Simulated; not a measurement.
Values are calculated unless marked as measured or tabulated.
All-electron atom: Ti3+ in [Ar] 3d1. Code: a radial shooting solver on a logarithmic mesh with Libxc functionals. Model: Dirac Kohn-Sham, PBE, spin-unpolarised, spherical densities, finite nucleus; open shells fill j = l - 1/2 first; Fermi nuclear charge, rms radius 3.5921 fm.

Radial electron density D(r) = 4 pi r^2 rho(r):

```
   r/bohr * D(r) (the largest magnitude, 27.4, reaches the edge; | marks zero)
 0.002582 |*
 0.003283 | *
 0.004173 |  *
 0.005348 |   *
 0.006798 |      *
 0.008642 |         *
  0.01099 |             *
  0.01397 |                   *
   0.0179 |                          *
  0.02275 |                                  *
  0.02892 |                                          *
  0.03677 |                                                 *
  0.04674 |                                                    *
   0.0599 |                                                  *
  0.07614 |                                            *
   0.0968 |                                       *
   0.1231 |                                       *
   0.1564 |                                              *
   0.2005 |                                                      *
   0.2548 |                                                      *
    0.324 |                                          *
   0.4118 |                         *
   0.5236 |               *
   0.6656 |                *
   0.8529 |                   *
    1.084 |                *
    1.378 |         *
    1.752 |   *
    2.228 |*
    2.854 *
    3.629 *
    4.613 *
```

D(r) has 3 maxima, at r = 0.0479, 0.226, 0.867 bohr, and minima at 0.109, 0.567 bohr, inside which lie 2.14, 10.40 electrons.

The run behind this took 0.1 s of wall time on one thread (processor not recorded).
